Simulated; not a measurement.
Q: Cm2+, 94 electrons, occupied as [Rn] 5f7 6d1 (not the ground configuration). Method: Dirac Kohn-Sham, PBEsol, spin-unpolarised, spherical densities, finite nucleus; open shells are shared between the two j in proportion to 2j + 1; Fermi nuclear charge, rms radius 5.8153 fm; computed with a radial shooting solver on a logarithmic mesh with Libxc functionals. Some entries of the table are withheld. Estimate them.

orbital,occ.,eigenvalue (eV),r(max) (bohr),<r^2> (bohr^2)
1s1/2,2,-128335.6,0.007514,0.0002320
2s1/2,2,-24379.34,(1),0.003392
2p1/2,2,-23576.08,0.03202,0.002310
2p3/2,4,-18839.48,0.04148,0.003469
3s1/2,2,-6251.046,0.1286,0.02197
3p1/2,2,-5877.570,0.1187,0.01962
3p3/2,4,-4774.118,0.1374,0.02569
3d3/2,4,-4179.221,0.1052,0.01916
3d5/2,6,-3960.789,0.1102,0.02076
4s1/2,2,-1644.431,0.2856,0.1010
4p1/2,2,-1472.518,0.2810,0.1000
4p3/2,4,-1178.562,0.3168,0.1266
4d3/2,4,-904.3391,0.3038,0.1245
4d5/2,6,-851.0595,0.3139,0.1328
4f5/2,6,-489.8722,0.2641,0.1232
4f7/2,8,-475.4848,0.2685,0.1271
5s1/2,2,-385.3391,0.5865,0.4217
5p1/2,2,(2),0.6004,0.4530
5p3/2,4,(3),0.6731,0.5735
5d3/2,4,(4),0.7190,0.7079
5d5/2,6,(5),0.7423,0.7584
6s1/2,2,-69.4891,1.235,2.029
6p1/2,2,-48.9410,1.340,2.521
6p3/2,4,-36.9703,1.542,3.408
5f5/2,3,-21.2698,0.9102,1.763
5f7/2,4,-19.8626,0.9284,1.878
6d3/2,0.4,-14.9995,2.071,7.349
6d5/2,0.6,-14.1680,2.169,8.055

A: 
(1) 2s1/2 r(max) (bohr): 0.04548
(2) 5p1/2 eigenvalue (eV): -316.0946
(3) 5p3/2 eigenvalue (eV): -242.7099
(4) 5d3/2 eigenvalue (eV): -140.7879
(5) 5d5/2 eigenvalue (eV): -129.8229

Run time: the calculation behind this took 0.2 s of wall time on one thread (processor not recorded).
